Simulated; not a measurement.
Spin states of borazine, started from a rough parent molecule geometry. Each multiplicity (1, 3) was relaxed separately from this start (or a copy with other small noise):

```xyz
12

B      1.0077    -1.0496    -0.1028
N      1.3497     0.2750     0.2062
B      0.3796     1.3589     0.3414
N     -0.9769     1.0359     0.1131
B     -1.3933    -0.3097    -0.2441
N     -0.4137    -1.2853    -0.3320
H      1.8019    -1.8943    -0.1843
H      2.3343     0.4919     0.4248
H      0.6895     2.4263     0.6615
H     -1.6257     1.7340     0.1402
H     -2.5083    -0.5481    -0.4536
H     -0.6448    -2.2349    -0.5706
```

Charge 0. Energies are electronic, without zero-point terms. Runs at multiplicity 5 are not shown (unconverged, doubtful or too high), so this orders the listed states alone. The multiplicity alone is fixed; the spatial state is the one that the search reached.

Q: What spin state does PBE0/def2-TZVP (unrestricted) prefer here?

A: Singlet < triplet. The singlet lies lowest; the triplet follows 113.9 kcal/mol above it.

| state | ΔE (kcal/mol) | <S²> | point group | bonding | Hessian |
|---|---|---|---|---|---|
| singlet | 0.0 | 0.00 | D3h | same bonds | minimum |
| triplet | 113.9 | 2.01 | Cs | same bonds | minimum |

- singlet: Bonds (Å): B1–N2 1.425, B1–N6 1.425, B1–H7 1.197, N2–B3 1.425, N2–H8 1.006, B3–N4 1.425, B3–H9 1.197, N4–B5 1.425 (the first ones only); angles (°): N2–B1–N6 117.1, N2–B1–H7 121.4, N6–B1–H7 121.4, B1–N2–B3 122.9, B1–N2–H8 118.6, B3–N2–H8 118.6, N2–B3–N4 117.1, N2–B3–H9 121.4 (the first ones only).
- triplet: Distances (Å): B1–N2 1.474, B1–N6 1.474, B1–H7 1.348, N2–B3 1.422, N2–H8 1.007, B3–N4 1.430, B3–H9 1.197, N4–B5 1.430 (the first ones only); angles (°): N2–B1–N6 116.8, N2–B1–H7 95.9, N6–B1–H7 95.9, B1–N2–B3 120.4, B1–N2–H8 119.4, B3–N2–H8 119.8, N2–B3–N4 116.9, N2–B3–H9 121.7 (the first ones only).
